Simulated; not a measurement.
The aim was a calculation of CCl₃ (SMILES Cl[C-](Cl)Cl), charge -1, singlet, at a GFN2-xTB geometry (a gas-phase anion, which may not be bound at this level) with CCSD/3-21G.

Input for the program:
Input:
```yaml
crystal:
  periodic: [false, false, false]
  atoms:
    - {symbol: C, position_ang: [-0.01109338, -0.01005188, 0.65819826]}
    - {symbol: Cl, position_ang: [0.00076126, 1.66832402, -0.05198398]}
    - {symbol: Cl, position_ang: [1.44532711, -0.83228868, -0.06582593]}
    - {symbol: Cl, position_ang: [-1.44217306, -0.83248762, -0.11449536]}
basis:
  gaussian:
    orbitals: 3-21G.json
total_charge: -1
magnetization: {spin_polarized: true, initial_magnetization: 1}
correlation: {method: ccsd}
```
The basis file holds 3-21G in the JSON format of the Basis Set Exchange.

Output, abridged:

```
Error: a molecule whose nuclei and cores have a total charge of 57 cannot have a net charge of -1 together with 1 unpaired electrons
```

Q: Find the mistake and give the fix.

A: initial_magnetization was given the multiplicity, not the unpaired electrons. The program stops before any SCF cycle: `Error: a molecule whose nuclei and cores have a total charge of 57 cannot have a net charge of -1 together with 1 unpaired electrons`. Mend: 0.
```diff
 total_charge: -1
-magnetization: {spin_polarized: true, initial_magnetization: 1}
+magnetization: {spin_polarized: false}
 correlation: {method: ccsd}
```
The mended run converges to -1409.73764 Eh.
